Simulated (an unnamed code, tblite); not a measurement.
Forces on ScC₄ at its PBE0-D4/def2-SVP geometry. Total charge 0; doublet.

The xTB rows come from tblite. The structure comes from a short search, and lower isomers may exist.

GFN1-xTB (tblite), largest force 1.60 eV/Å:

```xyz
5
positions Å, forces eV/Å
Sc    0.264   -1.011   -0.930    0.015   -0.055   -0.050
C    -0.833    0.838   -1.208    0.553   -0.596    0.731
C    -0.484    0.889    0.007   -0.811    0.882   -1.059
C     0.205    0.179    0.975    0.779   -0.755    1.176
C     0.849   -0.895    1.156   -0.535    0.524   -0.798
```

GFN2-xTB (tblite), largest force 1.56 eV/Å:

```
Sc 0.052 -0.196 -0.180
C 0.251 -0.067 0.692
C -0.723 0.624 -1.228
C 0.809 -0.953 0.925
C -0.390 0.592 -0.210
```

r2SCAN0-D4/def2-TZVP (unnamed code), largest force 1.20 eV/Å:

```
Sc 0.050 -0.190 -0.175
C 0.261 0.180 1.160
C -0.075 -0.305 -0.776
C 0.348 -0.736 -0.181
C -0.585 1.050 -0.029
```

Cost: 3 timed runs behind this (inputs of 5 atoms) took up to 9.5 s of wall time each, on 1 to 4 threads of Intel Xeon 6975P-C. The hosts were shared with other jobs. The unnamed code was a development build.
